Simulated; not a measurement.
Charge is removed step by step from the 2s1/2 level of the lawrencium ion Lr3+, starting from [Rn] 5f14. All-electron calculation, Dirac Kohn-Sham, LDA (Slater exchange, Perdew-Wang correlation), spin-unpolarised, spherical densities, point nucleus. Program: a radial shooting solver on a logarithmic mesh with Libxc functionals.

removed (e)	E - E(0) (eV)	eigenvalue (eV)	E minus straight line (eV)
0	0.000	-30059	0.000
0.1	3007.7	-30096	-16.593
0.2	6019.1	-30132	-29.506
0.3	9034.2	-30169	-38.737
0.4	12053.0	-30206	-44.283
0.5	15075.4	-30243	-46.141
0.6	18101.6	-30280	-44.307
0.7	21131	-30317	-38.779
0.8	24165	-30354	-29.554
0.9	27202	-30391	-16.628
1	30243	-30428	0.000

Removing the whole electron costs 30243 eV by Delta-SCF, against 30059 eV from minus the eigenvalue at the starting occupation. Slater's transition state (half an electron removed) gives 30243 eV. Integrating minus the eigenvalue over the occupation (Janak's theorem) gives 30243 eV. The mean slope of the eigenvalue, de/dn, is 369 eV per electron.

Run times: 11 timed runs behind this needed 0.28 to 0.29 s of wall time each (median 0.28 s), on one thread (processor not recorded).
